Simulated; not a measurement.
All-electron atom: U XXXII in [Kr] 4d10 4f14 5s1.

Calculated with a radial shooting solver on a logarithmic mesh with Libxc functionals: scalar-relativistic Kohn-Sham, HCTH/407, spin-unpolarised, spherical densities, point nucleus.

Energy parts (eV):
total: -749806.39
kinetic: 884611.93
electron-nucleus: -1843314.80
Hartree: 221160.19
exchange-correlation: -12263.71

Orbitals (lengths in bohr, moments of r in powers of bohr; <r^-3> diverges for s and p1/2; r(max) is where P^2 peaks; r(90%) holds 90 % of the orbital's charge):
\begin{tabular}{lrrrrrr}
orbital & occ. & eigenvalue (eV) & <r^-3> & r(max) & <r^4> & r(90%) \\ \hline
1s & 2 & -117010.2 & - & 0.008115 & 1.953e-07 & 0.0253 \\
2s & 2 & -22632.50 & - & 0.04826 & 0.00002670 & 0.0894 \\
2p & 6 & -18953.25 & 47580 & 0.04126 & 0.00002433 & 0.0873 \\
3s & 2 & -6374.587 & - & 0.1365 & 0.0009371 & 0.217 \\
3p & 6 & -5352.455 & 11590 & 0.1393 & 0.001116 & 0.227 \\
3d & 10 & -4472.622 & 1291 & 0.1137 & 0.0008572 & 0.213 \\
4s & 2 & -2257.288 & - & 0.3028 & 0.01825 & 0.453 \\
4p & 6 & -1919.225 & 3130 & 0.3231 & 0.02475 & 0.490 \\
4d & 10 & -1581.907 & 322.4 & 0.3247 & 0.02956 & 0.514 \\
4f & 14 & -1226.373 & 74.18 & 0.2792 & 0.02951 & 0.517 \\
5s & 1 & -1082.987 & - & 0.5990 & 0.2275 & 0.846 \\
\end{tabular}

The highest occupied level is 5s at -1083.0 eV. Summed over all electrons, <r^2> = 5.139 bohr^2, which gives a Langevin (diamagnetic) susceptibility term of -4.07 x 10^-6 cm^3/mol.

The run behind this took 0.15 s on one thread (processor not recorded).
